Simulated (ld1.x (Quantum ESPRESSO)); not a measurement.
Configuration tests for Am (ultrasoft)

ld1.x (Quantum ESPRESSO) 7.5 input, shortened:

```
&input
   title='Am', zed=95., rel=2, dft='PBESOL', iswitch=3,
   config='[Rn] 5f7 6d0 7s1.5 7p0', rel_dist='average'
 /
 &inputp
   pseudotype=3, tm=.true., lloc=-1, rcloc=2.55,
   nlcc=.false.,
   which_augfun='PSQ', rmatch_augfun_nc=.true.
 /
8
6S  1  0   2.00   0.00  2.20  2.60  0.0
7S  2  0   1.50   0.00  2.20  2.60  0.0
6P  2  1   6.00   0.00  2.70  3.20  0.0
7P  3  1   0.00   0.00  2.70  3.20  0.0
6D  3  2   0.00   0.00  2.60  3.50  0.0
6D  3  2   0.00   0.75  2.60  3.50  0.0
5F  4  3   7.00   0.00  1.60  1.80  0.0
5F  4  3   0.00   1.90  1.60  1.80  0.0
 &test
   configts(1)='5f7 6s2 6p6 6d0 7s1.5 7p0'
 /
```

Open shells are filled in proportion to 2j + 1 (rel_dist='average').

Energies are relative to the spin-unpolarised reference configuration 5f7 6s2 6p6 6d0 7s1.5 7p0; without spin polarisation the order of configurations can differ from experiment. Not all tests gave a result: test run stopped at test 4 of 7 (negative rho).

Its overlap operator is not positive definite in a basis up to 400 Ry (lowest eigenvalue p3/2 -0.36, d3/2 -0.85, d5/2 -0.36), so the file is unfit for use: the generalised eigenproblem breaks down once the basis is large enough, and its test numbers describe a broken file.

| valence configuration | charge | ΔE all-electron (eV) | error AE − PS (meV) |
| --- | --- | --- | --- |
| 5f7 6s2 6p6 6d0 7s2 7p0 | 0 | -2.579 | +0.2 |
| 5f7 6s2 6p6 6d0 7s1 7p0 | +1 | 3.862 | -0.1 |
| 5f7 6s2 6p6 6d0 7s0 7p0 | +2 | 15.678 | +1.2 |

An occupied level of the Bessel-basis test differs from the generator's by 0.04 Ry, so cutoffs and ghosts were not judged.

The calculation behind this took 5 s of wall time on one thread (processor not recorded).
